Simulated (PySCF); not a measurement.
How do the members of this family differ from one of them?

PySCF, wB97X-D/def2-SVPD, density fitting, gas phase; each molecule at its own PBE0-D3(BJ)/def2-SVP geometry, one conformer. Singlet excitations by full TDDFT with frozen cores, triplets by Tamm–Dancoff TDDFT and ionisation energies by ΔSCF, from the lowest of the holes tried. 

Torsions of the conformers computed, which needn't be the lowest (atom-mapped SMILES):
- `[BH2:1][SiH:2]([O:3][CH3:4])[O:5][CH3:6]`: B1–Si2–O3–C4 -174°, B1–Si2–O5–C6 -78°
- `[CH3:1][O:2][SiH:3]([NH:4][CH:5]=[O:6])[O:7][CH3:8]`: C1–O2–Si3–N4 -170°, O2–Si3–N4–C5 179°, Si3–N4–C5–O6 -2°, O2–Si3–O7–C8 161°
- `[CH2:1]=[N:2][SiH:3]([O:4][CH3:5])[O:6][CH3:7]`: C1–N2–Si3–O4 -120°, N2–Si3–O4–C5 -63°, N2–Si3–O6–C7 -171°
- `[CH3:1][O:2][SiH:3]([CH:4]=[O:5])[O:6][CH3:7]`: C1–O2–Si3–C4 178°, O2–Si3–C4–O5 -173°, O2–Si3–O6–C7 -172°
- `[CH3:1][O:2][SiH:3]([O:4][CH3:5])[C:6]([Cl:7])([Cl:8])[Cl:9]`: C1–O2–Si3–O4 -170°, O2–Si3–O4–C5 57°, O2–Si3–C6–Cl7 73°
- `[CH3:1][O:2][SiH:3]([O:4][CH3:5])[C:6]([F:7])([F:8])[F:9]`: C1–O2–Si3–O4 169°, O2–Si3–O4–C5 -55°, O2–Si3–C6–F7 57°
- `[CH3:1][O:2][SiH:3]([O:4][CH3:5])[C:6]([CH3:7])=[O:8]`: C1–O2–Si3–O4 174°, O2–Si3–O4–C5 -58°, O2–Si3–C6–C7 -121°
- `[CH3:1][O:2][SiH:3]([O:4][CH3:5])[c:6]1[cH:7][cH:8][cH:9][o:10]1`: C1–O2–Si3–O4 -53°, O2–Si3–O4–C5 173°, O2–Si3–C6–C7 2°
- `[CH3:1][O:2][SiH:3]([O:4][CH3:5])[CH:6]1[CH2:7][CH2:8]1`: C1–O2–Si3–O4 -54°, O2–Si3–O4–C5 164°, O2–Si3–C6–C7 -32°
- `[CH3:1]/[N:2]=[CH:3]/[SiH:4]([O:5][CH3:6])[O:7][CH3:8]`: N2–C3–Si4–O5 57°, C3–Si4–O5–C6 -70°, C3–Si4–O7–C8 -179°
- `[CH3:1][O:2][SiH:3]([O:4][CH3:5])[CH:6]1[CH2:7][CH2:8][CH2:9]1`: C1–O2–Si3–O4 -54°, O2–Si3–O4–C5 172°, O2–Si3–C6–C7 -46°

Reference: `B[SiH](OC)OC`, with HOMO energy -9.50 eV, LUMO energy -0.53 eV, lowest singlet excitation 3.95 eV, lowest triplet excitation 3.23 eV, mean polarisability 73.5 au, dipole moment 1.29 D and vertical ionisation energy 9.72 eV.

Changes against it:

```csv
molecule,Δ HOMO energy (eV),Δ LUMO energy (eV),Δ lowest singlet excitation (eV),Δ lowest triplet excitation (eV),Δ mean polarisability (au),Δ dipole moment (D),Δ vertical ionisation energy (eV)
CO[SiH](OC)C(Cl)(Cl)Cl,-0.55,+1.33,+2.16,+2.39,+34.1,+0.17,+0.40
CO[SiH](OC)C(F)(F)F,-0.98,+2.48,+3.95,+4.35,-2.0,+2.13,+0.97
CO[SiH](OC)C(C)=O,+0.76,+1.10,-0.47,-0.37,+10.7,+0.84,-0.76
CO[SiH](OC)c1ccco1,+0.93,+1.96,+1.96,+0.70,+30.7,-0.76,-1.04
CO[SiH](OC)C1CC1,-0.12,+2.82,+3.66,+4.18,+16.8,-0.28,+0.01
C/N=C/[SiH](OC)OC,+0.51,+1.40,+0.41,+0.38,+17.7,-0.69,-0.55
CO[SiH](OC)C1CCC1,+0.17,+2.75,+3.39,+3.92,+28.4,-0.24,-0.34
```

Rows whose labels were lost:

```tsv
row	Δ HOMO energy (eV)	Δ LUMO energy (eV)	Δ lowest singlet excitation (eV)	Δ lowest triplet excitation (eV)	Δ mean polarisability (au)	Δ dipole moment (D)	Δ vertical ionisation energy (eV)
P	+0.37	+1.43	+0.22	+0.38	+3.1	-0.74	-0.30
Q	-0.30	+2.31	+1.65	+1.92	+5.5	+0.93	+0.45
R	+0.56	+0.66	-0.79	-0.72	-1.6	+1.09	-0.37
```

**Question.** Which row belongs to which of `CO[SiH](NC=O)OC`, `C=N[SiH](OC)OC` and `CO[SiH](C=O)OC`?

**Answer.** P = `C=N[SiH](OC)OC`, Q = `CO[SiH](NC=O)OC` and R = `CO[SiH](C=O)OC`. P and Q are told apart most clearly by the lowest triplet excitation (+0.38 against +1.92 eV); P and R are told apart most clearly by the dipole moment (-0.74 against +1.09 D); Q and R are told apart most clearly by the lowest triplet excitation (+1.92 against -0.72 eV); P lies nearest to the labelled row of `C/N=C/[SiH](OC)OC`.

**Question.** Fit a straight line for the change of the lowest singlet excitation against that of the lowest triplet excitation over the labelled rows, and test it on P, Q and R.

**Answer.** Over the 7 labelled rows the slope is 0.809 eV/eV, the intercept +0.35 eV, r = 0.96 and the standard error 0.54 eV. P: predicted +0.66, computed +0.22 eV; Q: predicted +1.91, computed +1.65 eV; R: predicted -0.23, computed -0.79 eV. The mean miss is 0.42 eV, against 1.8 eV for guessing the labelled rows' mean: the line carries over to these rows.

Cost: 11 timed runs behind this (TDDFT wB97X-D/def2-SVPD; inputs of 15 to 23 atoms) took 96 s to 14 min of wall time each (median 5.6 min), on one thread of various Arm Neoverse processors. The hosts were shared with other jobs.
